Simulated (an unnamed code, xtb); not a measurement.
**C4H11BrSi: which of two isomers lies lower**

Structure I is `CC[C@H](C)[SiH2]Br`, a singlet and structure II is `CC[SiH](Br)CC`, a singlet. Both are isolated molecules in the gas phase, relaxed with B3LYP-D3(BJ)/def2-SVP, each in the lowest conformer that the search found.

I (Å):

```
atom    x (Å)    y (Å)    z (Å)
   C   0.8810   2.0674   0.3966
   C  -0.2552   1.2338  -0.1941
   C  -0.0131  -0.2864  -0.2100
   C  -1.1779  -1.0307  -0.8804
  Br  -1.2837  -0.4457   2.9253
  Si   0.3583  -1.0279   1.4922
   H   0.6814   3.1438   0.2799
   H   1.0127   1.8765   1.4738
   H   1.8413   1.8496  -0.1002
   H  -1.1876   1.4367   0.3611
   H  -0.4463   1.5578  -1.2332
   H   0.9126  -0.4837  -0.7888
   H  -1.3616  -0.6352  -1.8934
   H  -2.1087  -0.9059  -0.3034
   H  -0.9837  -2.1108  -0.9723
   H   0.3769  -2.5146   1.4174
   H   1.6409  -0.5527   2.0759
```

II (Å):

```yaml
atoms:
  - { symbol: C, position_ang: [1.7402, 1.2258, -1.0805] }
  - { symbol: C, position_ang: [1.0653, 1.6613, 0.2258] }
  - { symbol: C, position_ang: [-0.2383, -1.1459, 0.7040] }
  - { symbol: C, position_ang: [0.8342, -1.5717, 1.7174] }
  - { symbol: Br, position_ang: [-2.0477, 1.1481, -0.9553] }
  - { symbol: Si, position_ang: [-0.5086, 0.7171, 0.6466] }
  - { symbol: H, position_ang: [1.0596, 1.3470, -1.9378] }
  - { symbol: H, position_ang: [2.0421, 0.1662, -1.0475] }
  - { symbol: H, position_ang: [2.6456, 1.8189, -1.2859] }
  - { symbol: H, position_ang: [1.7528, 1.5338, 1.0827] }
  - { symbol: H, position_ang: [0.8154, 2.7357, 0.1969] }
  - { symbol: H, position_ang: [-1.0767, 1.2080, 1.9343] }
  - { symbol: H, position_ang: [-1.2066, -1.6219, 0.9345] }
  - { symbol: H, position_ang: [0.0286, -1.4817, -0.3127] }
  - { symbol: H, position_ang: [0.5842, -1.2405, 2.7389] }
  - { symbol: H, position_ang: [1.8208, -1.1482, 1.4677] }
  - { symbol: H, position_ang: [0.9481, -2.6672, 1.7481] }
```

Quicker runs give these differences E(II) − E(I): GFN2-xTB +7.9 kcal/mol; HF/STO-3G −10.7 kcal/mol (at GFN2-xTB geometries); r2SCAN-D4/def2-SVP −8.9 kcal/mol (at GFN2-xTB geometries).

Estimate E(II) − E(I) at the level CCSD(T)/def2-SVP + ΔMP2/def2-TZVPP.

Calculated at CCSD(T)/def2-SVP + ΔMP2/def2-TZVPP: E(II) − E(I) = −9.1 kcal/mol, so structure II lies lower.

Level by level:

```json
{"level": "GFN2-xTB", "geometry": "GFN2-xTB", "E(II) − E(I) (kcal/mol)": "+7.9", "departure from the last row (kcal/mol)": "+17.1", "job, with rough time for the two": "optimisation"}
{"level": "HF/STO-3G", "geometry": "GFN2-xTB", "E(II) − E(I) (kcal/mol)": "−10.7", "departure from the last row (kcal/mol)": "−1.6", "job, with rough time for the two": "single point, 0.44 s"}
{"level": "r2SCAN-D4/def2-SVP", "geometry": "GFN2-xTB", "E(II) − E(I) (kcal/mol)": "−8.9", "departure from the last row (kcal/mol)": "+0.2", "job, with rough time for the two": "single point, 4.4 s"}
{"level": "B3LYP-D3(BJ)/def2-SVP", "geometry": "B3LYP-D3(BJ)/def2-SVP", "E(II) − E(I) (kcal/mol)": "−8.3", "departure from the last row (kcal/mol)": "+0.8", "job, with rough time for the two": "optimisation, 37 s"}
{"level": "HF/def2-SVP", "geometry": "B3LYP-D3(BJ)/def2-SVP", "E(II) − E(I) (kcal/mol)": "−8.8", "departure from the last row (kcal/mol)": "+0.3", "job, with rough time for the two": "part of the CCSD(T) run"}
{"level": "MP2/def2-SVP", "geometry": "B3LYP-D3(BJ)/def2-SVP", "E(II) − E(I) (kcal/mol)": "−7.2", "departure from the last row (kcal/mol)": "+1.9", "job, with rough time for the two": "part of the CCSD(T) run"}
{"level": "CCSD(T)/def2-SVP", "geometry": "B3LYP-D3(BJ)/def2-SVP", "E(II) − E(I) (kcal/mol)": "−6.6", "departure from the last row (kcal/mol)": "+2.5", "job, with rough time for the two": "single point"}
{"level": "CCSD(T)/def2-SVP + ΔMP2/def2-TZVPP", "geometry": "B3LYP-D3(BJ)/def2-SVP", "E(II) − E(I) (kcal/mol)": "−9.1", "departure from the last row (kcal/mol)": "", "job, with rough time for the two": "single point, 2 min"}
```

As drawn, II has 1 C–Si, 1 C–H in place of 1 C–C, 1 Si–H.

GFN2-xTB puts the two in the other order. The largest departure from CCSD(T)/def2-SVP + ΔMP2/def2-TZVPP is that of GFN2-xTB, 17.1 kcal/mol. The last row adds to CCSD(T) the change of the MP2 difference between the two basis sets, here −2.5 kcal/mol.

With thermal terms from frequencies at re-optimised GFN2-xTB minima (ideal gas, soft modes damped towards free rotors, one conformer each, 298.15 K, 1 atm): the zero-point term adds +0.7 kcal/mol; ΔH is −8.1 and ΔG −9.2 kcal/mol.

The correlated steps freeze 18 core orbitals; the filled d shell of Br is correlated, in a basis made for valence electrons. Mirror images aren't counted in ΔG. Programs: unnamed code, xtb 6.7.1; the last row on 4 threads of Arm Neoverse V2 on a shared host.

Wall time of the runs with 17 atoms in the input: unnamed code (10 runs), 0.22 to 49 s each. They ran on 4 threads of Arm Neoverse V2. The times give a sense of scale. The machines were shared with other jobs. The unnamed code was a development build.
